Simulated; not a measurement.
Consider the ligand exchange at the Si–N bond: `N[SiH2][TeH]` + `C=N` → `C=N[SiH2][TeH]` + NH₃.

Program: an electronic-structure code. Geometries: PBE0-D4/def2-TZVP. ΔE: electronic, gas phase. CBS: MP2 limit from def2 TZ/QZ plus the TZ coupled-cluster correction, frozen cores. This one scheme is used for every species. Functionals use def2-TZVPP. B3LYP here is the variant with VWN-RPA as its local correlation; programs differ in this. def2 core potentials past Kr. For Te outer-core shells are correlated without core-valence functions, which leaves a few kJ/mol of doubt a bond. One conformer a species, not always the lowest.

`N[SiH2][TeH]`:

Cartesian coordinates in Å:
```
N -0.806 0.834 -0.784
Si -0.162 -0.637 -0.185
Te 0.917 -0.614 2.084
H -1.514 1.318 -0.254
H -0.179 1.493 -1.218
H 0.832 -1.098 -1.182
H -1.259 -1.618 0.001
H 2.172 0.322 1.538
```

`C=N`:

Z-matrix (Å, degrees):
```
C
N 1 1.261
H 1 1.096 2 124.9
H 1 1.092 2 118.8 3 -180.0
H 2 1.021 1 111.0 3 -0.0
```

`C=N[SiH2][TeH]`:

```xyz
9

C     1.166   -0.228    1.242
N     1.247   -0.016    0.007
Si   -0.053    0.380   -1.073
Te   -2.329    0.550   -0.034
H     0.223   -0.185    1.809
H     2.067   -0.469    1.818
H     0.226    1.721   -1.639
H    -0.071   -0.653   -2.134
H    -2.477   -1.101    0.005
```

NH₃:

Cartesian coordinates in Å:
```
N -0.053 -0.089 -0.262
H 0.740 -0.570 0.145
H 0.155 0.902 -0.235
H -0.842 -0.244 0.352
```

```tsv
level	ΔE (kcal/mol)	difference from CCSD(T)/CBS
B3LYP-D4	0.4	-0.5
ωB97M-V	1.3	0.4
PBE	1.0	0.1
r2SCAN	1.0	0.1
PBE0	1.4	0.5
B3LYP	1.7	0.8
HF/def2-TZVPP	2.8	1.9
MP2/def2-TZVPP	0.4	-0.5
CCSD/def2-TZVPP	1.7	0.8
MP2/def2-QZVPP	0.2	-0.7
CCSD(T)/CBS	0.9	0
```

Largest T1 diagnostic among the species: 0.013.

The D4 term adds −1.3 kcal/mol with B3LYP and −0.7 kcal/mol with PBE0; it sums over pairs of atoms, weighted by their polarisabilities, and B3LYP, whose exchange is more repulsive, gets the larger term. In def2-TZVPP, CCSD(T) changes the Hartree–Fock value by −1.6 kcal/mol (the triples alone add −0.5 kcal/mol) and MP2 changes it by −2.4 kcal/mol.

CCSD(T)/CBS has its own doubt, a few kJ/mol and more with outer-core shells, so smaller differences from it don't rank the levels.

Wall times of runs on species here (4 to 9 atoms): PBE0-D4/def2-TZVPP single point (4 runs), 0.46 to 4.4 s each on 2 to 4 threads; B97M-V/def2-TZVPP single point (3 runs), 1.2 to 8.5 s each on 2 threads; wB97M-V/def2-TZVPP single point (4 runs), 1.9 to 13 s each on 2 to 4 threads; CCSD(T)/def2-QZVPP single point (2 runs), 10 to 21 s each on 2 threads; MP2/def2-QZVPP single point (2 runs), 14 to 20 s each on 2 to 4 threads; CCSD(T)/def2-TZVPP single point (4 runs), 1.6 s to 1.7 min each on 2 to 4 threads. They ran on various AMD EPYC, Arm Neoverse and Intel Xeon processors (where recorded). Some hosts were shared, so the times are rough. The program was a development build.
